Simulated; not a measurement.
One change: `BOC(C)C` becomes `CSC(C)C`.

PBE0-D4/def2-TZVP geometries, multiplicity 1. Each molecule was computed in one conformer, which needn't be the lowest.

```
                                                                                  property  `BOC(C)C`
                                                      HOMO–LUMO gap (PBE0/def2-TZVPP) / eV       8.19
                                                         HOMO energy (PBE/def2-TZVPP) / eV      -7.00
ideal-gas entropy at 298 K and 1 bar (rigid rotor, harmonic PBE0-D4/def2-TZVP) / J/(mol·K)        330
                                                        HOMO energy (PBE0/def2-TZVPP) / eV      -8.47
                                                         LUMO energy (PBE/def2-TZVPP) / eV      -1.27
                                                       HOMO–LUMO gap (PBE/def2-TZVPP) / eV       5.73
```

Q: What does the change do to each property? (Best estimate.)

A: The calculation gave: 
```csv
property,`CSC(C)C`,shift
HOMO–LUMO gap (PBE0/def2-TZVPP) / eV,7.16,-1.03
HOMO energy (PBE/def2-TZVPP) / eV,-4.97,2.03
"ideal-gas entropy at 298 K and 1 bar (rigid rotor, harmonic PBE0-D4/def2-TZVP) / J/(mol·K)",349,19
HOMO energy (PBE0/def2-TZVPP) / eV,-6.19,2.28
LUMO energy (PBE/def2-TZVPP) / eV,0.08,1.35
HOMO–LUMO gap (PBE/def2-TZVPP) / eV,5.05,-0.68
```

With PBE0 the HOMO rises by 2.28 eV and the LUMO rises by 1.25 eV, so the gap narrows by about 1.03 eV. PBE moves the HOMO by 2.03 eV and ωB97M-V by 2.42 eV. The zero-point energy changes by 32.6 kJ/mol with +3 modes. Modes under 60 cm⁻¹, often nearly free rotors, make the harmonic entropy too high.

Positive LUMOs are unbound, so they and the gaps depend on the basis.

Wall-clock times of runs on species here (14 to 15 atoms): PBE0-D4/def2-TZVPP single point (2 runs), 2.9 to 4.2 s each; B97M-V/def2-TZVPP single point (2 runs), 8.5 to 12 s each; wB97M-V/def2-TZVPP single point (2 runs), 11 to 16 s each; PBE0-D4/def2-TZVP relaxation (2 runs), 18 to 36 s each; PBE0-D4/def2-TZVP vibrational analysis (2 runs), 2.8 to 4.4 min each. They ran on 4 threads of Arm Neoverse V1 (where recorded). Some hosts were shared with other jobs. The program was a development build.
